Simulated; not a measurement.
All-electron atom: Cf2+ in [Rn] 5f10.

All-electron calculation, scalar-relativistic Kohn-Sham, PBE, spin-unpolarised, spherical densities, finite nucleus; Fermi nuclear charge, rms radius 5.84 fm (estimated from 0.836 A^(1/3) + 0.57 fm). Program: a radial shooting solver on a logarithmic mesh with Libxc functionals.

Energy parts (eV):
| part | energy |
|---|---|
| total | -895588.16 |
| kinetic | 1082560.19 |
| electron-nucleus | -2292819.37 |
| Hartree | 329080.77 |
| exchange-correlation | -14409.75 |

Orbitals (lengths in bohr, moments of r in powers of bohr; r(max) is where P^2 peaks; r(90%) holds 90 % of the orbital's charge):
| orbital | occ. | eigenvalue (eV) | r(90%) | <r^2> | r(max) |
|---|---|---|---|---|---|
| 1s | 2 | -135500.4 | 0.0231 | 0.0002180 | 0.007212 |
| 2s | 2 | -25981.80 | 0.0815 | 0.003227 | 0.04370 |
| 2p | 6 | -21082.09 | 0.0809 | 0.002991 | 0.03806 |
| 3s | 2 | -6701.247 | 0.198 | 0.02069 | 0.1242 |
| 3p | 6 | -5360.614 | 0.210 | 0.02278 | 0.1286 |
| 3d | 10 | -4306.652 | 0.198 | 0.01908 | 0.1055 |
| 4s | 2 | -1778.628 | 0.413 | 0.09418 | 0.2757 |
| 4p | 6 | -1341.718 | 0.453 | 0.1119 | 0.2978 |
| 4d | 10 | -940.4149 | 0.479 | 0.1211 | 0.3003 |
| 4f | 14 | -529.4175 | 0.485 | 0.1158 | 0.2577 |
| 5s | 2 | -415.5504 | 0.830 | 0.3883 | 0.5636 |
| 5p | 6 | -276.4697 | 0.947 | 0.4994 | 0.6296 |
| 5d | 10 | -140.7178 | 1.12 | 0.6791 | 0.7037 |
| 5f | 10 | -18.3446 | 1.92 | 1.729 | 0.8709 |
| 6s | 2 | -70.4552 | 1.85 | 1.898 | 1.188 |
| 6p | 6 | -38.4570 | 2.38 | 3.050 | 1.444 |

The highest occupied level is 5f at -18.345 eV. For comparison, the ionisation energy in NIST's Atomic Spectra Database is 22.4 eV (semi-empirical). In exact Kohn-Sham theory the highest level is minus the ionisation energy, but local and semilocal functionals leave it too shallow, through self-interaction and a potential that decays too fast; potentials with the right tail come closer.

Beside tabulated values, note that spin-unpolarised runs miss the spin-polarisation part of the exchange energy of open shells, and scalar-relativistic runs lack spin-orbit coupling.

The run behind this took 0.13 s of wall time on one thread (processor not recorded).
